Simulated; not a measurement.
A set of 12 reactions (ligand exchange), with CCSD(T)/CBS values in kJ/mol:

| reaction | ΔE |
| --- | --- |
| `O=C(O[SiH3])[SiH2]F` + `N[SiH2][SiH3]` → `F[SiH2]N[SiH2][SiH3]` + `O=CO[SiH3]` | -96.9 |
| `CC([SiH3])I` + `CO[SiH](O)F` → `CO[SiH](F)O[SiH3]` + `CCI` | -108.6 |
| `CO[SiH](F)[Se]C` + H₂Se → `CO[SiH](F)[SeH]` + `C[SeH]` | -0.2 |
| `BN([SiH3])[SiH2]Cl` + `N=C=O` → `O=C=N[SiH2]Cl` + `BN[SiH3]` | -39.5 |
| `CC(F)([SiH3])Br` + `[NH2][Al]([NH2])[OH]` → `[NH2][Al]([NH2])[O][SiH3]` + `CC(F)Br` | -131.8 |
| `[SiH3][SiH2][SiH3]` + `NB(N)O` → `NB(N)O[SiH3]` + `[SiH3][SiH3]` | -87.2 |
| `N#C[SiH](Cl)[SiH2]F` + `CN[SiH](O)O` → `CN([SiH2]F)[SiH](O)O` + `N#C[SiH2]Cl` | -87.8 |
| `OB[SiH]1C[SiH2]1` + CH₃NH₂ → `CNBO` + `C1[SiH2][SiH2]1` | -129.2 |
| `[CH3][SnH2][CH2][SiH3]` + `C#CN` → `C#CN[SiH3]` + `[CH3][SnH2][CH3]` | -43.4 |
| `C[SiH2]O[SiH3]` + `N[SiH3]` → `[SiH3]N[SiH2]O[SiH3]` + CH₄ | -80.6 |
| `CNBO` + `C=CS` → `C=CSBO` + CH₃NH₂ | 53.1 |
| `C[O][Zn][NH2]` + H₂S → `[NH2][Zn][SH]` + CH₃OH | -68.4 |

Gas-phase electronic energies from the program, PBE0-D4/def2-TZVP geometries. CBS: MP2 limit from def2 TZ/QZ plus the TZ coupled-cluster correction, frozen cores. This one scheme is used for every species. Functionals use def2-TZVPP. B3LYP here is the variant with VWN-RPA as its local correlation; programs differ in this. def2 core potentials past Kr. For Br, I, Se, Sn outer-core shells are correlated without core-valence functions, which leaves a few kJ/mol of doubt a bond. Scalar relativity is left out up to krypton. Each species was taken in one conformer, which may not be the lowest.

Problem. Give the mean, mean absolute and largest difference (level minus CCSD(T)/CBS, kJ/mol) for: r2SCAN-D4, PBE0-D4, B3LYP-D4, B2PLYP, r2SCAN, PBE0, B3LYP, HF/def2-TZVPP, MP2/def2-TZVPP, SCS-MP2/def2-TZVPP, HF/def2-QZVPP, MP2/def2-QZVPP, HF/CBS(def2), CCSD/CBS(def2). (An estimate is asked.)

Solution. The calculation gave: 
```tsv
level	mean	mean absolute	largest
r2SCAN-D4	1.3	2.3	6.0
PBE0-D4	4.2	5.5	17.0
B3LYP-D4	-0.6	3.5	-6.2
B2PLYP	-2.5	5.3	-9.8
r2SCAN	1.2	3.0	7.0
PBE0	3.6	6.3	17.9
B3LYP	-1.7	7.7	-14.3
HF/def2-TZVPP	-13.5	15.7	-39.1
MP2/def2-TZVPP	-2.4	3.3	-9.3
SCS-MP2/def2-TZVPP	-4.0	5.6	-11.9
HF/def2-QZVPP	-14.1	16.3	-41.0
MP2/def2-QZVPP	-2.4	2.9	-8.0
HF/CBS(def2)	-14.1	16.3	-41.2
CCSD/CBS(def2)	-1.8	2.6	-5.7
```

The largest T1 diagnostic in the set is 0.018, for `N=C=O` (customary mark 0.02).

CCSD(T)/CBS is a level of theory with its own doubt, and the functionals carry their triple-zeta basis error, so these figures describe this set and don't rank the functionals.

Wall times of runs on species here (3 to 15 atoms): PBE0-D4/def2-TZVPP single point (46 runs), 0.25 to 15 s each on 2 to 4 threads, plus one NVIDIA H100 GPU for 5 of the runs; r2SCAN-D4/def2-TZVPP single point (46 runs), 0.45 to 14 s each on 2 to 4 threads, plus one NVIDIA H100 GPU for 5 of the runs; PBE0-D4/def2-TZVP relaxation (46 runs), 0.6 s to 4 min each on 2 to 4 threads, plus one NVIDIA H100 GPU for 6 of the runs; PBE0-D4/def2-TZVP vibrational analysis (33 runs), 1.7 s to 6.1 min each on 2 to 4 threads. They ran on various AMD EPYC, Arm Neoverse and Intel Xeon processors (where recorded). Some hosts and some GPUs were shared, and the program was a development build.
